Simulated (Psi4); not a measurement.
C2H3N3 (SMILES c1nc[nH]n1), singlet, geometry from GFN2-xTB. Base run: B3LYP/3-21G in Psi4.

Input for Psi4:
```
memory 2 GB

molecule {
0 1
C     1.11923740   -0.03272439   -0.00697492
N     0.42204774    1.12248960    0.01417623
C    -0.82487582    0.72748791    0.01555713
N    -0.87641108   -0.61852814   -0.00407798
N     0.36888823   -1.10715438   -0.01853564
H     2.18839575   -0.06992044   -0.01372567
H    -1.68578985    1.36316596    0.02996358
H    -1.67044963   -1.23947616   -0.00866946
}

set {
  basis 3-21g
}

energy('b3lyp')
print_variables()
```

Variants of this job, named by their change:

| change | ΔE vs base (kcal/mol) | <S^2> | SCF cycles | dipole (D) |
|---|---|---|---|---|
| base | 0.000 | 0.000 | 10 | 2.99 |
| charge = 1; multiplicity = 4 | … | … | 13 | - |
| charge = 0; multiplicity = 5 | 253.3 | 6.009 | 13 | 2.07 |
| reference = unrestricted | 0.000 | 0.000 | 10 | 2.99 |
| charge = 2; multiplicity = 1 | 669.6 | 0.000 | 20 | - |
| charge = -1; multiplicity = 2 | 72.2 | 0.762 | 13 | - |
| charge = 1; multiplicity = 2 | 239.8 | 0.759 | 13 | - |
| charge = 0; multiplicity = 3 | … | … | 14 | … |

Question: What belongs in the gaps?

Answer: 
- charge = 1; multiplicity = 4, ΔE vs base (kcal/mol): 350.8
- charge = 1; multiplicity = 4, <S^2>: 3.776
- charge = 0; multiplicity = 3, ΔE vs base (kcal/mol): 120.8
- charge = 0; multiplicity = 3, <S^2>: 2.026
- charge = 0; multiplicity = 3, dipole (D): 2.37

Open shells are given as the SCF converged; they aren't shown to be the lowest states, and a large step between rows can be another state.

All states are at the same geometry, so the differences are vertical. Another spin state of an ion may lie lower. Anions depend strongly on diffuse functions, and one that lies above the neutral species isn't bound at this level. A row whose <S^2> is well above S(S+1) is a mixture of spin states.
